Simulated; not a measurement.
Values are calculated unless marked as measured or tabulated.
The mean radii <r> (bohr) of the occupied orbitals of an atom or ion are listed with their occupations. Code: a radial shooting solver on a logarithmic mesh with Libxc functionals. Model: scalar-relativistic Kohn-Sham, LDA (Slater exchange, VWN5 correlation), spin-polarised, spherical densities, finite nucleus; Fermi nuclear charge, rms radius of each element as measured or else 0.836 A^(1/3) + 0.57 fm.

orbital  occ.      <r>
1s up       1  0.01479
1s down     1  0.01479
2s up       1  0.06114
2s down     1  0.06117
2p up       3  0.05583
2p down     2  0.05587

Name the element and its charge. Open shells, if any, are filled with parallel spins first.

Answer. Z = 87, francium, charge +78: Fr78+ in [He] 2s2 2p5. The 1s radius gives Z: for a bare nucleus <r> = (2 gamma + 1)/(2Z) with gamma = sqrt(1 - (Z/c)^2), 0.01463 bohr for Z = 87, and screening makes it slightly larger (0.01479 here). The occupations add up to 9, and the charge is Z minus that.

Timing: the calculation behind this needed 0.08 s on one thread (processor not recorded).
